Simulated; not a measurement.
Reactions of `CO[Si](C)(O)F`.

Calculated with an electronic-structure code (gas phase, PBE0-D4/def2-TZVP geometries, no zero-point term in ΔE). CCSD(T)/CBS adds triple-zeta CCSD(T) − MP2 to the extrapolated MP2 energy (def2 sets, frozen cores). This one scheme is used for every species. Double bonds are as drawn, so ΔE can hold a change between cis and trans. For Se outer-core shells are correlated without core-valence functions, which leaves a few kJ/mol of doubt a bond. Scalar relativity is left out up to krypton. One conformer a species, not always the lowest.

```csv
reaction,HF/CBS(def2) (eV),CCSD(T)/CBS(def2) (eV)
`CO[Si](C)(O)F` + `S[SiH]1CC1` → `CS[SiH]1CC1` + `CO[SiH](O)F`,0.66,0.68
`CO[Si](C)(O)F` + H₂ → `CO[SiH](C)F` + H₂O,0.98,1.02
`CO[Si](C)(O)F` + `NC(=O)[SiH2]Cl` → `CNC(=O)[SiH2]Cl` + `CO[SiH](O)F`,0.70,0.75
`CO[Si](C)(O)F` + NH₃ → `C[Si](N)(O)F` + CH₃OH,0.56,0.52
`CO[Si](C)(O)F` + `CB(F)[SeH]` → `C[Se]B(C)F` + `C[Si](O)(O)F`,-0.36,-0.55
`CO[Si](C)(O)F` + `[SiH3]/C=C/[SiH3]` → `C[SiH2]/C=C/[SiH3]` + `C[Si](O)(O)F`,-0.87,-1.04
```

Largest T1 diagnostic: 0.015, for `NC(=O)[SiH2]Cl`.

Wall-clock times of runs on species here: PBE0-D4/def2-TZVP vibrational analysis (14 runs), 0.15 s to 5.4 min each. They ran on 2 to 4 threads of various AMD EPYC, Arm Neoverse and Intel Xeon processors (where recorded), plus one NVIDIA H100 GPU for 2 of the runs. Some shared hosts and GPUs; development build.
